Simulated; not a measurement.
The californium ion Cf87+, configuration [Ne] 3s1. All-electron calculation, scalar-relativistic Kohn-Sham, PBE, spin-unpolarised, spherical densities, point nucleus. Program: a radial shooting solver on a logarithmic mesh with Libxc functionals.

Normalised radial functions P(r) = r R(r), r in bohr:

r	2p
0.0009653	0.0483
0.001198	0.0678
0.001475	0.0940
0.001831	0.1317
0.002254	0.1820
0.002797	0.2539
0.003444	0.3488
0.00424	0.4768
0.005263	0.6552
0.006479	0.8822
0.008042	1.1874
0.009901	1.5577
0.01229	2.0249
0.01513	2.5451
0.01878	3.1278
0.02312	3.6738
0.02846	4.1212
0.03533	4.3717
0.04349	4.3063
0.05398	3.8653
0.06646	3.1214
0.08249	2.1714
0.1016	1.2949
0.126	0.6103
0.1552	0.2289
0.1911	0.0629
0.2371	0.0110
0.292	0.0013
0.3624	0.0001

2p: eigenvalue -29912 eV, 0 radial nodes, <r> = 0.0485 bohr, 90 % of the charge inside 0.0793 bohr.

The run behind this took 0.06 s of wall time on one thread (processor not recorded).
